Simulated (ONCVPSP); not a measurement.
## phosphorus: what ONCVPSP 4.0.1 does with a changed input

Command:

```bash
oncvpspnr.x < P.dat > P.out
```

Input:

```
# ATOM AND REFERENCE CONFIGURATION
# atsym  z   nc   nv     iexc    psfile
  P 15.00    3    2  -118130      upf
#
#   n    l    f
    1    0    2.00
    2    0    2.00
    2    1    6.00
    3    0    1.00
    3    1    4.00
#
# PSEUDOPOTENTIAL AND OPTIMIZATION
# lmax
    1
#
#   l,   rc,      ep,       ncon, nbas, qcut
    0    1.20    0.00    3    6    5.40
    1    0.10    0.00    3    6    7.40
#
# LOCAL POTENTIAL
# lloc, lpopt,  rc(5),   dvloc0
    4    5    0.75   -1.00
#
# VANDERBILT-KLEINMAN-BYLANDER PROJECTORs
# l, nproj, debl
    0    3    2.10
    1    2    0.60
#
# MODEL CORE CHARGE
# icmod, fcfact, rcfact
    0    0.00    0.00
#
# LOG DERIVATIVE ANALYSIS
# epsh1, epsh2, depsh
   -2.00    5.00    0.02
#
# OUTPUT GRID
# rlmax, drl
    6.00    0.01
#
# TEST CONFIGURATIONS
# ncnf
    4
# nvcnf
#   n    l    f
    2
    3    0    2.00
    3    1    3.00
#
    2
    3    0    2.00
    3    1    2.00
#
    2
    3    0    2.00
    3    1    1.00
#
    2
    3    0    2.00
    3    1    0.00
#
```

This is an input that runs to its end, with one change: rc of l = 1 set to 0.10 bohr. The unchanged file is no sound one. Note: ghosts flagged at negative energy: s at -177.9 eV, p at -90.3 eV; GHOST(+) flags only above 600 eV. A true bound ghost makes a file unfit for plane-wave use.

Q: How does the run end?

A: The program refuses the input: "test_data: rc < rc(lloc) for l = 1. Not allowed.". (oncvpspnr.x prints a scalar-relativistic banner.)

```
ONCVPSP  (Optimized Norm-Conservinng Vanderbilt PSeudopotential)
scalar-relativistic version 4.0.1

test_data: rc < rc(lloc) for l = 1.  Not allowed.
ERROR: test_data found   1 ERROR; stopping
```
